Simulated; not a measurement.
Correlation energies from several functionals, in hartree. Species: Pd [Kr] 4d10; Tc [Kr] 4d5 5s2; Og [Rn] 5f14 6d10 7s2 7p6. All-electron calculation, non-relativistic Kohn-Sham, r2SCAN, spin-polarised, spherical densities, point nucleus; meta-GGA in the generalised Kohn-Sham scheme. Program: a radial shooting solver on a logarithmic mesh with Libxc functionals. Every spin shell is full or empty, so the densities are truly spherical. Functionals are evaluated on that one density, not self-consistently.

| functional | Pd | Tc | Og |
|---|---|---|---|
| PW92 | -4.3437 | -3.9358 | -12.885 |
| VWN5 | -4.3628 | -3.9538 | -12.933 |
| PZ | -4.3415 | -3.9280 | -12.907 |
| Wigner | -2.4569 | -2.1779 | -6.4050 |
| Chachiyo | -4.2843 | -3.8766 | -12.760 |
| PBE | -2.4179 | -2.1464 | -7.8600 |
| PBEsol | -2.7378 | -2.4438 | -8.7236 |
| P86 | -2.7381 | -2.4445 | -8.7862 |
| OP (B88) | -2.2486 | -2.0015 | -6.4969 |
| B95 | -2.9242 | -2.5943 | -9.8526 |

Timing: 3 timed runs behind this took 0.26 to 0.47 s of wall time each, on one thread (processor not recorded).
